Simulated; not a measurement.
The numbers below are computed, except where a source is named.
Au II, 78 electrons, occupied as [Kr] 4d10 4f14 5s1.5 5p6 5d10 5f0.5 (fractional occupations, a model configuration). Code: a radial shooting solver on a logarithmic mesh with Libxc functionals. Model: scalar-relativistic Kohn-Sham, PBE, spin-polarised, spherical densities, finite nucleus; open shells are filled with parallel spins first (spin-orbit coupling, left out, can overturn this in heavy ions); Fermi nuclear charge, rms radius 5.4371 fm.

Normalised radial functions P(r) = r R(r), r in bohr:

r,5p down,5d up
0.004184,0.0250,0.0004
0.005901,0.0430,0.0009
0.008324,0.0721,0.0023
0.01174,0.1167,0.0057
0.01656,0.1779,0.0135
0.02336,0.2472,0.0308
0.03296,0.2944,0.0653
0.04649,0.2605,0.1261
0.06557,0.0827,0.2112
0.0925,-0.2156,0.2842
0.1305,-0.4160,0.2570
0.184,-0.2036,0.0423
0.2596,0.3633,-0.2882
0.3662,0.5965,-0.4287
0.5166,-0.0086,-0.1247
0.7286,-0.8812,0.4531
1.028,-1.1195,0.8548
1.45,-0.7029,0.8404
2.045,-0.2455,0.5596
2.885,-0.0447,0.2617
4.069,-0.0035,0.0803
5.74,-0.0001,0.0134
8.096,0.0000,0.0010
11.42,0.0000,0.0000
16.11,0.0000,0.0000
22.72,0.0000,0.0000
32.05,0.0000,0.0000

5p down: eigenvalue -73.962 eV, 3 radial nodes at r = 0.0727, 0.210, 0.515 bohr, <r> = 1.07 bohr, 90 % of the charge inside 1.55 bohr. 5d up: eigenvalue -20.365 eV, 2 radial nodes at r = 0.193, 0.559 bohr, <r> = 1.51 bohr, 90 % of the charge inside 2.34 bohr.

Empty levels of this run are not shown, since the potential may be unsettled where no density lies.

Timing: the run behind this took 0.55 s of wall time on one thread (processor not recorded).
